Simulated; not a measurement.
These are the eigenvalues of the occupied orbitals of an atom or ion with whole-number occupations (eV). Method: Dirac Kohn-Sham, LDA (Slater exchange, Perdew-Wang correlation), spin-unpolarised, spherical densities, point nucleus; computed with a radial shooting solver on a logarithmic mesh with Libxc functionals.

orbital  eigenvalue
1s1/2     -135370.0
2s1/2     -25918.59
2p1/2     -25036.40
2p3/2     -19768.48
3s1/2     -6681.034
3p1/2     -6281.378
3p3/2     -5047.409
3d3/2     -4433.057
3d5/2     -4192.548
4s1/2     -1772.069
4p1/2     -1589.143
4p3/2     -1257.019
4d3/2     -971.7370
4d5/2     -912.2234
4f5/2     -535.9581
4f7/2     -519.6454
5s1/2     -414.7250
5p1/2     -340.3441
5p3/2     -255.4513
5d3/2     -147.7003
5d5/2     -135.1330
6s1/2      -70.7589
6p1/2      -48.7646
6p3/2      -35.3043
5f5/2      -19.3182
5f7/2      -17.6612
7s1/2      -13.7375
6f5/2       -2.5392

Which element is it, and in what charge state? The configuration may be excited. Open shells, if any, fill j = l - 1/2 first.

Answer. Z = 98, californium, charge +1: Cf+ in [Hg] 5f10 6p5 7s1 6f1. The list shows which subshells hold electrons but not how many an open one holds; the 1s level, -4974.8 hartree, gives Z - s = 99.7 by -(Z - s)^2/2, which with screening and relativity narrows Z to a few neighbours, and the depths of the outer levels then fix element, charge and occupations together.

Time and hardware: the run behind this took 0.29 s (wall time) on one thread (processor not recorded).
